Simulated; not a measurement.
The numbers below are computed, except where a source is named.
Rf II, 103 electrons, occupied as [Rn] 5f14 6d1 7s2 (the NIST ground configuration).

Code: a radial shooting solver on a logarithmic mesh with Libxc functionals. Model: scalar-relativistic Kohn-Sham, r2SCAN, spin-polarised, spherical densities, finite nucleus; open shells are filled with parallel spins first (spin-orbit coupling, left out, can overturn this in heavy ions); meta-GGA in the generalised Kohn-Sham scheme; Fermi nuclear charge, rms radius 5.95 fm (estimated from 0.836 A^(1/3) + 0.57 fm).

Energy parts (eV):
part                       energy
total                 -1046697.51
kinetic                1309241.02
electron-nucleus      -2720832.88
Hartree                 381012.14
exchange-correlation    -16117.78

Orbitals (lengths in bohr, moments of r in powers of bohr; r(90%) holds 90 % of the orbital's charge):
orbital,occ.,eigenvalue (eV),r(90%)
1s down,1,-157817.2,0.0211
1s up,1,-157817.2,0.0211
2s up,1,-31060.72,0.0741
2s down,1,-31060.69,0.0741
2p up,3,-24472.73,0.0752
2p down,3,-24472.71,0.0752
3s down,1,-8163.571,0.180
3s up,1,-8163.567,0.180
3p down,3,-6378.792,0.194
3p up,3,-6378.789,0.194
3d up,5,-5115.388,0.184
3d down,5,-5115.380,0.184
4s up,1,-2240.223,0.373
4s down,1,-2240.212,0.373
4p up,3,-1659.200,0.414
4p down,3,-1659.192,0.414
4d up,5,-1175.284,0.437
4d down,5,-1175.272,0.437
4f up,7,-699.5130,0.436
4f down,7,-699.5024,0.436
5s up,1,-537.9914,0.742
5s down,1,-537.9544,0.742
5p up,3,-350.7243,0.852
5p down,3,-350.7010,0.852
5d up,5,-181.3596,0.998
5d down,5,-181.3473,0.998
6s up,1,-87.3368,1.63
6s down,1,-87.1481,1.62
6p up,3,-43.0232,2.11
6p down,3,-42.5026,2.09
5f up,7,-26.4619,1.48
5f down,7,-26.3486,1.47
7s up,1,-12.8649,4.35
7s down,1,-12.2590,4.46
6d up,1,-9.6704,3.76
6d down,0,-8.8333,3.81

The highest occupied level is 6d up at -9.670 eV. Summed over all electrons, <r^2> = 71.53 bohr^2, which gives a Langevin (diamagnetic) susceptibility term of -56.7 x 10^-6 cm^3/mol. The density falls to 0.001 e/bohr^3 at r = 4.57 bohr. The spin density at the nucleus is 11.14 e/bohr^3 (1s 0.24, 2s -1.50, 3s 0.91, 4s 1.24, 5s 0.74, 6s -31.74, 7s 41.25). Spin moment in Bohr magnetons: 1. The electron density at the nucleus is 1.95e+07 e/bohr^3 (large components only).

Run time: the run behind this took 0.32 s on one thread (processor not recorded).
